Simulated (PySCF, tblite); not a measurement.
Isomers of C3H8O2SSi, one GFN2-xTB conformer each. Single-point energies are computed at PBE0/pcSseg-1 (PySCF, gas phase, no added dispersion term), electronic only.

Question: Rank them by PBE0/pcSseg-1 energy, lowest first (kcal/mol).
A. `[CH3:1][S:2][SiH2:3][O:4][C:5]([CH3:6])=[O:7]` with C1–S2–Si3–O4 180°, S2–Si3–O4–C5 180°, Si3–O4–C5–C6 180°
B. `[CH3:1][O:2][Si@@H:3]([SH:4])[CH2:5][CH:6]=[O:7]` with C1–O2–Si3–S4 50°, O2–Si3–S4–H 170°, O2–Si3–C5–C6 176°, Si3–C5–C6–O7 10°
C. `[CH3:1][S:2][Si@H:3]([OH:4])[CH2:5][CH:6]=[O:7]` with C1–S2–Si3–O4 -51°, S2–Si3–O4–H -142°, S2–Si3–C5–C6 170°, Si3–C5–C6–O7 -65°
D. `[OH:1][SiH:2]([OH:3])[S:4][CH:5]1[CH2:6][CH2:7]1` with H–O1–Si2–O3 -163°, O1–Si2–O3–H 33°, O1–Si2–S4–C5 -173°, Si2–S4–C5–C6 -93°
E. `[CH3:1][C:2](=[S:3])[O:4][CH2:5][O:6][SiH3:7]` with C1–C2–O4–C5 -179°, C2–O4–C5–O6 179°, O4–C5–O6–Si7 0°
F. `[CH3:1][C@H:2]([SiH2:3][SH:4])[C:5](=[O:6])[OH:7]` with C1–C2–Si3–S4 177°, C2–Si3–S4–H 24°, C1–C2–C5–O6 -164°, C2–C5–O7–H 177°

Answer: D (0.0), A (6.1), C (11.7), F (18.6), B (21.1), E (51.8).

As drawn, the lowest has a three-membered ring and an O–H bond, which the highest lacks; the highest has a C=S bond, which the lowest lacks. GFN2-xTB itself gives, in the same order: 0.0, 3.8, 30.3, 33.6, 31.5, 28.2. Both levels put the same isomer lowest; measured from each level's own lowest isomer, the values differ by up to 23.6 kcal/mol (CC(=S)OCO[SiH3]: 28.2 against 51.8).

Which frontier levels, dipoles and rotational constants go with these structures?

```
               SMILES  HOMO (eV, PBE0/pcSseg-1)  LUMO (eV)  dipole (D)       A, B, C (MHz)
      O[SiH](O)SC1CC1                     -6.76       0.44        0.23   3944, 1005, 907.0
      CS[SiH2]OC(C)=O                     -6.99      -0.08        0.78  5619, 807.7, 718.5
      CS[Si@H](O)CC=O                     -7.00      -1.30        1.62  4394, 972.0, 846.5
C[C@H]([SiH2]S)C(=O)O                     -7.22      -0.30        3.24   2589, 1283, 959.3
     CO[Si@@H](S)CC=O                     -7.21      -0.98        2.61   2680, 1239, 915.1
      CC(=S)OCO[SiH3]                     -6.74      -1.49        2.29  3966, 900.8, 747.1
```

What happens when harmonic zero-point energies from GFN2-xTB frequencies are added?

```tsv
SMILES	ZPE (kcal/mol)	electronic (kcal/mol)	with ZPE (kcal/mol)
O[SiH](O)SC1CC1	68.0	0.0	0.0
CS[SiH2]OC(C)=O	66.3	6.1	4.4
CS[Si@H](O)CC=O	67.0	11.7	10.7
C[C@H]([SiH2]S)C(=O)O	65.6	18.6	16.2
CO[Si@@H](S)CC=O	65.6	21.1	18.7
CC(=S)OCO[SiH3]	64.9	51.8	48.8
```

The zero-point energies span 3.1 kcal/mol. The order is unchanged.

Wall times with 15 atoms in the input, where recorded: PBE0/pcSseg-1 NMR shielding in PySCF (6 runs), 29 to 52 s each. They ran on one thread of Arm Neoverse N1 or Arm Neoverse V1 (where recorded). Each time covers all that its run computed. Some hosts were shared, so the times are rough.
